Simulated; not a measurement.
A set of 12 reactions (group exchange), with CCSD(T)/CBS values in kJ/mol:

```json
{"reaction": "`C[SiH2]C1=C(F)C1` + `CSP` → `C[SiH2]SP` + `CC1=C(F)C1`", "ΔE": "-59.9"}
{"reaction": "`ClBB[SeH]` + `C=C=C(C)F` → `FB[SeH]` + `C=C=C(C)BCl`", "ΔE": "-260.0"}
{"reaction": "`C[BH][ZnH]` + `CS[SiH3]` → `CB[SiH2]SC` + `[ZnH2]`", "ΔE": "-12.3"}
{"reaction": "`C=C(F)CCl` + `[CH3][InH2]` → `[CH3][InH][CH2]Cl` + `C=CF`", "ΔE": "-12.0"}
{"reaction": "`O[SiH2]O[SiH](O)O` + `CCCO` → `O[SiH2]O[Si](O)(O)O` + `CCC`", "ΔE": "-208.0"}
{"reaction": "`[SiH3][CH2][AlH][TeH]` + `C#CC` → `C#CC[TeH]` + `[AlH2][CH2][SiH3]`", "ΔE": "172.9"}
{"reaction": "`CS[AsH2]` + `C[SiH2]O` → `O[SiH2]C[AsH2]` + CH₃SH", "ΔE": "40.5"}
{"reaction": "`O[SiH2]O[SiH](O)O` + `[SiH3]Cl` → `O[SiH2][SiH2]Cl` + `O[SiH](O)O`", "ΔE": "140.4"}
{"reaction": "`B[SiH2]O` + `BCCl` → `B[SiH](B)O` + `CCl`", "ΔE": "19.0"}
{"reaction": "`[NH2][In]([NH2])[SH]` + `CCCCCC(C)C` → `C[CH](C)[In]([NH2])[NH2]` + `CCCCCS`", "ΔE": "134.3"}
{"reaction": "`B[SiH2]C[SiH3]` + `N[SiH2]F` → `B[SiH2][SiH](N)F` + `C[SiH3]`", "ΔE": "0.8"}
{"reaction": "`[Cl][GeH2][SeH]` + `[CH3][GeH3]` → `[CH3][GeH2][SeH]` + `[Cl][GeH3]`", "ΔE": "-6.6"}
```

Isolated molecules relaxed with PBE0-D4/def2-TZVP; ΔE leaves out vibrations. CCSD(T)/CBS is the MP2 limit (def2-TZVPP, def2-QZVPP) plus CCSD(T) − MP2 in def2-TZVPP, frozen cores. This one scheme is used for every species. Functionals use def2-TZVPP. B3LYP here is the variant with VWN-RPA as its local correlation; programs differ in this. Elements past krypton have def2 core potentials. For As, Ge, In, Se, Te outer-core shells are correlated without core-valence functions, which leaves a few kJ/mol of doubt a bond. Scalar relativity is left out up to krypton. One conformer a species, not always the lowest.

Question: Give the mean, mean absolute and largest difference (level minus CCSD(T)/CBS, kJ/mol) for: r2SCAN-D4, ωB97X-V, ωB97M-V, r2SCAN, PBE0, B3LYP, HF/def2-TZVPP, MP2/def2-TZVPP, CCSD/def2-TZVPP, CCSD(T)/def2-TZVPP, HF/def2-QZVPP, MP2/def2-QZVPP, HF/CBS(def2), MP2/CBS(def2). (An estimate is asked.)

Answer: The calculation gave: 
```json
{"level": "r2SCAN-D4", "mean": "0.1", "mean absolute": "4.9", "largest": "-12.0"}
{"level": "ωB97X-V", "mean": "1.8", "mean absolute": "4.0", "largest": "12.8"}
{"level": "ωB97M-V", "mean": "1.9", "mean absolute": "2.3", "largest": "10.5"}
{"level": "r2SCAN", "mean": "0.3", "mean absolute": "4.8", "largest": "-11.8"}
{"level": "PBE0", "mean": "0.4", "mean absolute": "7.2", "largest": "-19.2"}
{"level": "B3LYP", "mean": "2.3", "mean absolute": "5.0", "largest": "10.0"}
{"level": "HF/def2-TZVPP", "mean": "7.2", "mean absolute": "8.8", "largest": "22.0"}
{"level": "MP2/def2-TZVPP", "mean": "-0.3", "mean absolute": "4.4", "largest": "-18.1"}
{"level": "CCSD/def2-TZVPP", "mean": "1.2", "mean absolute": "2.6", "largest": "7.8"}
{"level": "CCSD(T)/def2-TZVPP", "mean": "0.4", "mean absolute": "1.8", "largest": "6.2"}
{"level": "HF/def2-QZVPP", "mean": "7.3", "mean absolute": "9.0", "largest": "24.0"}
{"level": "MP2/def2-QZVPP", "mean": "-0.5", "mean absolute": "4.2", "largest": "-18.6"}
{"level": "HF/CBS(def2)", "mean": "7.3", "mean absolute": "9.1", "largest": "24.3"}
{"level": "MP2/CBS(def2)", "mean": "-0.7", "mean absolute": "4.7", "largest": "-18.8"}
```

The largest T1 diagnostic in the set is 0.016, for `[ZnH2]` (customary mark 0.02).

CCSD(T)/CBS is a level of theory with its own doubt, and the functionals carry their triple-zeta basis error, so these figures describe this set and don't rank the functionals.

Wall times of runs on species here (3 to 26 atoms): PBE0-D4/def2-TZVPP single point (47 runs), 0.35 to 16 s each on 2 to 6 threads, plus one NVIDIA H100 GPU for 5 of the runs; B97M-V/def2-TZVPP single point (41 runs), 0.9 to 39 s each on 2 to 6 threads, plus one NVIDIA H100 GPU for 3 of the runs; wB97M-V/def2-TZVPP single point (47 runs), 1.1 to 42 s each on 2 to 6 threads, plus one NVIDIA H100 GPU for 5 of the runs; MP2/def2-QZVPP single point (38 runs), 5.5 to 65 s each on 2 to 6 threads, plus one NVIDIA H100 GPU for 5 of the runs; CCSD(T)/def2-QZVPP single point (5 runs), 12 to 32 s each on 2 to 4 threads, plus one NVIDIA H100 GPU for 2 of the runs; PBE0-D4/def2-TZVP vibrational analysis (38 runs), 7.5 s to 6.2 min each on 2 to 4 threads. They ran on various AMD EPYC, Arm Neoverse and Intel Xeon processors (where recorded). Some hosts and some GPUs were shared, and the program was a development build.
